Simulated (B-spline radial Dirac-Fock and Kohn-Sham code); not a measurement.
## Relative photoemission cross sections at Al Kα (taken as 1486.9 eV): 4f5/2, 4f7/2, Ce to Ac

Method: a relativistic central-field model (Hartree-Slater potential of the initial state, Latter tail, multipole expansion of the photon field, Dirac-Fock thresholds). Computed with a radial finite-basis atomic code. Cross sections are relative to C 1s, computed as 13.92 kb at this energy; β is from the dipole term. Free atoms in their tabulated ground configurations, whose changes along a row show as steps; without correlation, outer binding energies come out low.

| Z | element | σ 4f5/2 | σ 4f7/2 | β 4f7/2 | binding 4f7/2 (eV) |
| --- | --- | --- | --- | --- | --- |
| 58 | Ce | 0.0335 | 0.0431 | 1.02 | 9.93 |
| 59 | Pr | 0.108 | 0.138 | 1.03 | 4.16 |
| 60 | Nd | 0.173 | 0.222 | 1.03 | 4.59 |
| 61 | Pm | 0.257 | 0.329 | 1.04 | 4.91 |
| 62 | Sm | 0.363 | 0.463 | 1.04 | 5.14 |
| 63 | Eu | 0.493 | 0.628 | 1.05 | 5.28 |
| 64 | Gd | 0.611 | 0.781 | 1.05 | 12.46 |
| 65 | Tb | 0.839 | 1.07 | 1.05 | 5.36 |
| 66 | Dy | 1.06 | 1.35 | 1.06 | 5.30 |
| 67 | Ho | 1.33 | 1.68 | 1.06 | 5.19 |
| 68 | Er | 1.63 | 2.06 | 1.06 | 5.02 |
| 69 | Tm | 1.98 | 2.50 | 1.06 | 4.80 |
| 70 | Yb | 2.38 | 3.00 | 1.06 | 4.68 |
| 71 | Lu | 2.78 | 3.51 | 1.06 | 12.42 |
| 72 | Hf | 3.21 | 4.07 | 1.06 | 20.66 |
| 73 | Ta | 3.68 | 4.67 | 1.06 | 29.46 |
| 74 | W | 4.18 | 5.31 | 1.05 | 38.78 |
| 75 | Re | 4.73 | 6.01 | 1.05 | 48.62 |
| 76 | Os | 5.31 | 6.75 | 1.05 | 58.95 |
| 80 | Hg | 8.06 | 10.3 | 1.04 | 104.9 |
| 81 | Tl | 8.86 | 11.3 | 1.03 | 123.8 |
| 82 | Pb | 9.71 | 12.4 | 1.03 | 143.4 |
| 86 | Rn | 13.6 | 17.3 | 1.00 | 229.6 |
| 88 | Ra | 15.8 | 20.1 | 0.98 | 286.9 |
| 89 | Ac | 17.0 | 21.6 | 0.97 | 315.3 |
